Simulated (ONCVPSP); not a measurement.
**Building the ONCV potential for magnesium (PBE, scalar-relativistic).**

The input file (ONCVPSP 4.0.1):

```
# ATOM AND REFERENCE CONFIGURATION
# atsym  z   nc   nv     iexc    psfile
  Mg 12.00    3    1        4      upf
#
#   n    l    f
    1    0    2.00
    2    0    2.00
    2    1    6.00
    3    0    1.50
#
# PSEUDOPOTENTIAL AND OPTIMIZATION
# lmax
    1
#
#   l,   rc,      ep,       ncon, nbas, qcut
    0    2.10    0.00    4    7    2.60
    1    1.60    0.04    4    8    5.90
#
# LOCAL POTENTIAL
# lloc, lpopt,  rc(5),   dvloc0
    4    5    1.45    0.00
#
# VANDERBILT-KLEINMAN-BYLANDER PROJECTORs
# l, nproj, debl
    0    1    2.70
    1    2    1.50
#
# MODEL CORE CHARGE
# icmod, fcfact, rcfact
    2    0.50    1.00
#
# LOG DERIVATIVE ANALYSIS
# epsh1, epsh2, depsh
   -2.00    5.00    0.02
#
# OUTPUT GRID
# rlmax, drl
    6.00    0.01
#
# TEST CONFIGURATIONS
# ncnf
    4
# nvcnf
#   n    l    f
    1
    3    0    2.00
#
    1
    3    0    1.00
#
    2
    3    0    1.00
    3    1    1.00
#
    2
    3    0    0.00
    3    1    1.00
#
```

Command:

```bash
oncvpsp.x < Mg.dat > Mg.out
```

The program printed (shortened: citation, most of the input echo, consistency checks and plot data are left out):

```
ONCVPSP  (Optimized Norm-Conservinng Vanderbilt PSeudopotential)
scalar-relativistic version 4.0.1

#   n    l    f        energy (Ha)
    1    0    2.00    -4.6450057E+01
    2    0    2.00    -3.0908771E+00
    2    1    6.00    -1.8695332E+00
    3    0    1.50    -2.9104377E-01

Reference configufation results
  iterations    24
  all-electron total energy (Ha)   -2.00164272D+02

Begin loop to  construct optimized pseudo wave functions
and semi-local pseudopoentials for all angular momenta

Calculating optimized projector #   1

 for l=   0

    Fraction of norm inside rc  0.239404
    Optimizing pswf for qcut=   2.60 a_B^-1,  ecut=   3.37 Ha
    Residual kinetic energy error=  1.94D-03 Ha

    Energy error per electron        Cutoff
         Ha          eV             Ha
         0.01000     0.27211        2.08
         0.00100     0.02721        4.09
         0.00010     0.00272       19.49
         0.00001     0.00027       25.80

   Wellstate for l =  1  n =  3
     eigenvalue =   0.0400
     asymptotic potential =   0.5400
     half-point radius =  3.3724

   Wellstate for l =  1  n =  4
     eigenvalue =   1.5400
     asymptotic potential =   2.0400
     half-point radius =  3.1112

Calculating optimized projector #   1

 for l=   1

    Fraction of norm inside rc  0.101945
    Optimizing pswf for qcut=   5.90 a_B^-1,  ecut=  17.41 Ha
    Residual kinetic energy error=  1.73D-03 Ha

    Energy error per electron        Cutoff
         Ha          eV             Ha
         0.01000     0.27211       12.67
         0.00100     0.02721       26.06
         0.00010     0.00272       76.10
         0.00001     0.00027      102.62

Calculating optimized projector #   2

 for l=   1

    Fraction of norm inside rc  0.175868
    Optimizing pswf for qcut=   5.90 a_B^-1,  ecut=  17.41 Ha
    Residual kinetic energy error=  1.30D-02 Ha

    Energy error per electron        Cutoff
         Ha          eV             Ha
         0.01000     0.27211       19.10
         0.00100     0.02721       93.13
         0.00010     0.00272      109.97
         0.00001     0.00027      151.39

Construct Vanderbilt / Kleinmman-Bylander projectors

B matrix Hermiticity error, ll=   1
   1   2    4.8016E-05

  Orthonormal projector coefficients -1.0169E+01  1.8652E+00

Model core correction analysis
  based on d2Exc/dn_idn_j

d2excae - all-electron derivatives

   -4.658684D-02

d2excps - pseudofunction derivatives with no core correction

   -5.233464D-02

rms 2nd derivative error    5.747803E-03

amplitude prefactor, scale prefactor
   19.8605    1.0742

d2excps - pseudofunction derivatives with core correction

   -5.057392D-02

rms 2nd derivative error    3.987085E-03

Pseudoatom total energy   -0.725447

Diagnostic tests using Vanderbilt-Kleinman-Bylander pseudopotentials
  1 or more projectors used as specified by nproj input data

   l    rcore       rmatch      e in        delta e   norm test  slope test

   0   2.1121845   2.1763150  -0.2910438  -0.0000002   1.0000009   0.9999954

   1   1.6040752   1.6527784   0.0400000   0.0000064   1.0001802   1.0001802
run_diag: lschvkbbe ERROR   2   2   1  60  1.53999999E+00  1.42000629E+00
   1   1.6040752   1.6527784   1.5400000  -0.1199937   0.9657209   1.2783371

 Testing for bound ghosts
   n   l    E NL Schr. Eq   E Basis Diag.   E Cutoff

   1   0       -0.291044       -0.281853     27.87

       1                       -1.433657    116.15  WARNING - GHOST(-)
   2   1       -0.148479       -0.032179    116.15

 Testing for highly-localized positive-energy ghosts
       l    <radius>/rc     E Basis Diag.   E Cutoff

       0        0.842541        0.701709     27.87  WARNING - GHOST(+)

Test configuration 0

   n   l     f        eae           eps        diff
   1   0  2.0000  -46.45005748
   2   0  2.0000   -3.09087706
   2   1  6.0000   -1.86953323
   3   0  1.5000   -0.29104377   -0.29104402   -2.46D-07

    Total energies and differences
      AE_ref= -2.00164272D+02  AE_tst= -2.00164272D+02  dif=  0.00D+00
      PS_ref= -7.25446844D-01  PS_tst= -7.25446844D-01  dif= -1.78D-15
      PSP excitation error=  1.78D-15

Test configuration 1

   n   l     f        eae           eps        diff
   1   0  2.0000  -46.29130288
   2   0  2.0000   -2.93426666
   2   1  6.0000   -1.71302518
   3   0  2.0000   -0.17292380   -0.17331435   -3.91D-04

    Total energies and differences
      AE_ref= -2.00164272D+02  AE_tst= -2.00279817D+02  dif= -1.16D-01
      PS_ref= -7.25446844D-01  PS_tst= -8.41116978D-01  dif= -1.16D-01
      PSP excitation error=  1.26D-04

Test configuration 2

   n   l     f        eae           eps        diff
   1   0  2.0000  -46.63013699
   2   0  2.0000   -3.26756754
   2   1  6.0000   -2.04605563
   3   0  1.0000   -0.41813532   -0.41695503    1.18D-03

    Total energies and differences
      AE_ref= -2.00164272D+02  AE_tst= -1.99987287D+02  dif=  1.77D-01
      PS_ref= -7.25446844D-01  PS_tst= -5.48712764D-01  dif=  1.77D-01
      PSP excitation error=  2.51D-04

Test configuration 3

   n   l     f        eae           eps        diff
   1   0  2.0000  -46.36912626
   2   0  2.0000   -3.01051320
   2   1  6.0000   -1.78881336
   3   0  1.0000   -0.20841368   -0.20803448    3.79D-04
   3   1  1.0000   -0.07609841   -0.07607560    2.28D-05

    Total energies and differences
      AE_ref= -2.00164272D+02  AE_tst= -2.00151513D+02  dif=  1.28D-02
      PS_ref= -7.25446844D-01  PS_tst= -7.12755176D-01  dif=  1.27D-02
      PSP excitation error=  6.78D-05

Test configuration 4

   n   l     f        eae           eps        diff
   1   0  2.0000  -46.69817191
   2   0  2.0000   -3.33455652
   2   1  6.0000   -2.11235916
   3   1  1.0000   -0.28692889   -0.28582883    1.10D-03

    Total energies and differences
      AE_ref= -2.00164272D+02  AE_tst= -1.99826784D+02  dif=  3.37D-01
      PS_ref= -7.25446844D-01  PS_tst= -3.89444323D-01  dif=  3.36D-01
      PSP excitation error=  1.49D-03
```

Note: ghosts flagged at negative energy: p at -39.0 eV; GHOST(+) flagged for s at 19.1 eV. A true bound ghost makes a file unfit for plane-wave use.

The run took about 2.6 s on one core of a shared server CPU.
